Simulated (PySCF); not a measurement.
Relativistic effects on the NMR shieldings of `C[NH+](C)[TlH3-]`, C$_{2}$H$_{10}$NTl

Bonds (- single, = double, # triple, : aromatic): C1-N2 1.454 Å, N2-C3 1.454 Å, N2-Tl4 2.531 Å. C1 carries H5, H6, H7; N2 carries H8; C3 carries H9, H10, H11; Tl4 carries H12, H13, H14. Formal charges: N2 +1, Tl4 -1.

Calculated values (PySCF integrals, density fitting): GIAO shieldings, PBE0/pcJ-1 (dyall-v2z on Tl), no solvent, finite nuclei, structure from PBE0-D3(BJ)/def2-SVP.

Equivalent atoms are averaged.

Isotropic shieldings, without relativity:
```tsv
atoms	σ (ppm)
Tl4	6123
N2	231.5
C1/C3	144.7
H5/H6/H7/H9/H10/H11	28.98
H8	30.84
H12/H13/H14	27.28
```

(1) How do these values change with scalar relativity and with spin–orbit coupling?

(2) How much does spin–orbit coupling lower the total energy, and what happens to the HOMO–LUMO gap?

Answers

(1) 
```csv
atoms,place against the nearest atom past Zn,scalar change,spin change,"σ, full (ppm)"
Tl4,itself,-162,+5323,11283
N2,bonded,-3.5,+15.4,243.4
C1/C3,2 bonds away,-0.6,+0.2,144.3
H5/H6/H7/H9/H10/H11,3 bonds away,+0.01,-0.18,28.81
H8,2 bonds away,-0.04,-0.07,30.73
H12/H13/H14,bonded,-1.63,-10.27,15.38
```

Scalar change: spin-free X2C less non-relativistic. Spin change: spin–orbit X2C less spin-free X2C; at a heavy nucleus it also holds the spin-dependent field terms, which shield all compounds of the element alike (a few ppm at F already). Among H and C the largest spin change is at H12/H13/H14 (bonded): deshielded by 10.27 ppm, so its chemical shift rises against a spin-free estimate.

(2) With screened-nuclear spin–orbit coupling the energy falls by 617.2 eV, nearly all of it in the cores of the heavy atoms; the gap goes from 7.18 to 6.99 eV.

Time and hardware: 3 timed runs behind this (PBE0/pcJ-1 Tl:dyall-v2z NMR shielding; inputs of 14 atoms) took 2.6 to 10 min of wall time each, on one thread of Arm Neoverse V1. The hosts were shared with other jobs, which can slow a run.
